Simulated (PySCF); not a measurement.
# Structure from NMR data

The spectra below were simulated for a compound C$_{4}$H$_{6}$F$_{3}$NSi$_{2}$.

¹H NMR (600 MHz, computed): δ 7.04 (m, 1H), 5.59 (m, 2H), 4.51 (s, 3H).

¹³C{¹H} NMR (computed): δ 175.3 (C), 140.7 (C), 123.3 (C), 117.7 (CH).

Computed data (PySCF 2.14.0 with density-fitted response routines): NMR shieldings at PBE0/pcSseg-1/GIAO, structure optimised with GFN2-xTB. In vacuum, averaged over atoms made equivalent by symmetry, fast rotation or ring inversion, one conformer, relativity neglected.

Shifts are taken against calculated references (same method and geometry level): ¹H, ¹³C against TMS.

Task: What is the structure?

Result: 
- The formula gives 3 degrees of unsaturation (no ring in the answer).
- 4 carbon signals for 4 carbons: no two carbons are equivalent.
- Carbon types of the structure: 3 × C, 1 × CH, leaving 5 H on heteroatoms.
- δC 175.3, 140.7: fully substituted alkene carbon.
- δC 123.3: nitrile carbon; this is the usual window of a C≡N carbon, which has no attached hydrogen.
- δC 117.7: allylic sp3 CH bonded to 2 F; 2 electronegative neighbours deshield it.
- δH 7.04: hydrogen on an allylic sp3 CH bonded to 2 F; its carbon carries F, hence the downfield position.
- δH 5.59: hydrogen on a silicon bonded to C, F.
- δH 4.51: hydrogen on a silicon bonded to C.

Structure: `N#C/C([SiH3])=C(\[SiH2]F)C(F)F`.

The data come from this structure; uniqueness wasn't tested.

Splittings by ¹⁹F in the carbon and heteronuclear signals aren't shown, as no couplings were computed. Shifts are as computed. Against solution values, carbons near 30 ppm lie about +3 ppm off and those near 130 ppm about +5 ppm. Of 1309 compounds with measured shifts, 239 miss one by over three times the rms of a fit or turn the order of signals round; such compounds aren't used in these exercises. No couplings were computed; multiplicities are counted from neighbouring protons, with m where these are inequivalent, close in shift, in a saturated or five-membered ring or joined by F or P, and br s for small geminal =CH2 splittings.

The PBE0/pcSseg-1 NMR shielding run behind this (16 atoms in its input) took 87 s of wall time on one thread of Arm Neoverse N1, with a peak memory of 0.95 GiB. The host was shared with other jobs.
